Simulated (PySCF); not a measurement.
Someone meant to run HF/STO-3G in PySCF on I₃Si, charge +1, singlet, geometry from GFN2-xTB (a state made from the parent by changing its charge) (all electrons, no relativity).

The PySCF input:
```python
from pyscf import gto, scf

mol = gto.M(
    atom='''
I 
Si 1 2.414627
I  2 2.414627 1 2.094395
I  2 2.414627 3 120.000000 1 -180.000000
''',
    basis='sto-3g',
    charge=1,
    verbose=3,
)

mf = scf.RHF(mol)
mf.kernel()
mf.analyze()
```

What the program printed (banner, timings and long lists left out):

```
converged SCF energy = -12732.2807886456
**** MO energy ****
MO #1   energy= -1348.97124590147  occ= 2
MO #2   energy= -1343.27803548973  occ= 2
MO #3   energy= -1164.13535313662  occ= 2
MO #4   energy= -456.163704547979  occ= 2
MO #5   energy= -359.038633435485  occ= 2
MO #6   energy= -358.801460163873  occ= 2
MO #7   energy= -292.404101446602  occ= 2
MO #8   energy= -285.149358906854  occ= 2
MO #9   energy= -284.957746340227  occ= 2
MO #10  energy= -280.870245017662  occ= 2
MO #11  energy= -176.879102071189  occ= 2
MO #12  energy= -168.160702323951  occ= 2
MO #13  energy= -168.160532807307  occ= 2
MO #14  energy= -168.160525285376  occ= 2
MO #15  energy= -166.973887973832  occ= 2
MO #16  energy= -124.709559028967  occ= 2
MO #17  energy= -114.735320301882  occ= 2
MO #18  energy= -114.730097510973  occ= 2
MO #19  energy= -114.433223107104  occ= 2
MO #20  energy= -114.114701568088  occ= 2
MO #21  energy= -86.6203073764755  occ= 2
MO #22  energy= -85.6317990244182  occ= 2
MO #23  energy= -83.575001226141   occ= 2
MO #24  energy= -83.3330925293304  occ= 2
MO #25  energy= -82.8321200165302  occ= 2
MO #26  energy= -82.8267380809657  occ= 2
MO #27  energy= -69.3654294902547  occ= 2
MO #28  energy= -69.3645585539122  occ= 2
MO #29  energy= -67.0193046128707  occ= 2
MO #30  energy= -46.6378429179839  occ= 2
MO #31  energy= -35.3310137313248  occ= 2
MO #32  energy= -33.100423126198   occ= 2
MO #33  energy= -32.2668069880785  occ= 2
MO #34  energy= -32.2657789024578  occ= 2
MO #35  energy= -32.2657362717527  occ= 2
MO #36  energy= -27.6079084095211  occ= 2
MO #37  energy= -25.9421849094499  occ= 2
MO #38  energy= -25.8626580318317  occ= 2
MO #39  energy= -25.8325158414308  occ= 2
MO #40  energy= -25.7783347102212  occ= 2
MO #41  energy= -23.0825786338896  occ= 2
MO #42  energy= -23.082391410431   occ= 2
MO #43  energy= -23.0823579576244  occ= 2
MO #44  energy= -23.0815711758797  occ= 2
MO #45  energy= -23.0815706742072  occ= 2
MO #46  energy= -21.247781361296   occ= 2
MO #47  energy= -20.9093797343591  occ= 2
MO #48  energy= -20.9085985638864  occ= 2
MO #49  energy= -12.9885921619851  occ= 2
MO #50  energy= -12.9514302944728  occ= 2
MO #51  energy= -12.8341562089858  occ= 2
MO #52  energy= -12.8337887206518  occ= 2
MO #53  energy= -10.9466788571091  occ= 2
MO #54  energy= -10.2221983520648  occ= 2
MO #55  energy= -8.58479653850355  occ= 2
MO #56  energy= -7.97624784461526  occ= 2
MO #57  energy= -7.94687697595609  occ= 2
MO #58  energy= -6.28768740426091  occ= 2
MO #59  energy= -5.21162701680519  occ= 2
MO #60  energy= -4.89185965569101  occ= 2
MO #61  energy= -4.8878967970713   occ= 2
MO #62  energy= -4.88788905293291  occ= 2
MO #63  energy= -3.24343830614132  occ= 2
MO #64  energy= -3.22297688619401  occ= 2
MO #65  energy= -3.21901516046443  occ= 2
MO #66  energy= -3.03023474281874  occ= 2
MO #67  energy= -2.91531308599989  occ= 2
MO #68  energy= -2.87000657559313  occ= 2
MO #69  energy= -2.27339158070896  occ= 2
MO #70  energy= -1.69659996683463  occ= 2
MO #71  energy= -1.69487011158215  occ= 2
MO #72  energy= -1.69469961280275  occ= 2
MO #73  energy= -1.6913854860254   occ= 2
MO #74  energy= -1.69138421083272  occ= 2
MO #75  energy= -1.26637944170459  occ= 2
MO #76  energy= -1.26574400575525  occ= 2
MO #77  energy= -1.15690174735866  occ= 2
MO #78  energy= -0.515644392894306 occ= 2
MO #79  energy= -0.415652948484087 occ= 2
MO #80  energy= -0.398662757286879 occ= 2
MO #81  energy= -0.119400237857454 occ= 2
MO #82  energy= -0.114622656902931 occ= 2
MO #83  energy= -0.113715959847754 occ= 2
MO #84  energy= 0.113706280769233  occ= 2
MO #85  energy= 0.192556817298762  occ= 2
MO #86  energy= 0.396742858372834  occ= 2
MO #87  energy= 0.695143505745338  occ= 0
MO #88  energy= 2.74154852024321   occ= 0
MO #89  energy= 4.49164318503921   occ= 0
MO #90  energy= 374.202789657574   occ= 0
 ** Mulliken atomic charges  **
charge of    0I =      2.10129
charge of    1Si =     -2.54143
charge of    2I =      2.09064
charge of    3I =     -0.65050

WARN: System has nonzero charge 1; the dipole moment is origin-dependent.
Location of origin: [0. 0. 0.]

Dipole moment(X, Y, Z, Debye): -39.33719,  0.00000, -4.40811
```

### Question
What went wrong, and how is it mended?

### Answer
The angle in row 3 of the Z-matrix is in radians. The run ends without an error, but with the wrong result: -12732.28079 Eh against -20837.59047 Eh for the correct input (8105.31 Eh). Signs: nuclear repulsion 18036.92 Eh in place of 1554.10 Eh. Mend: give it in degrees.
```diff
 Si 1 2.414627
-I  2 2.414627 1 2.094395
+I  2 2.414627 1 120.000000
 I  2 2.414627 3 120.000000 1 -180.000000
```
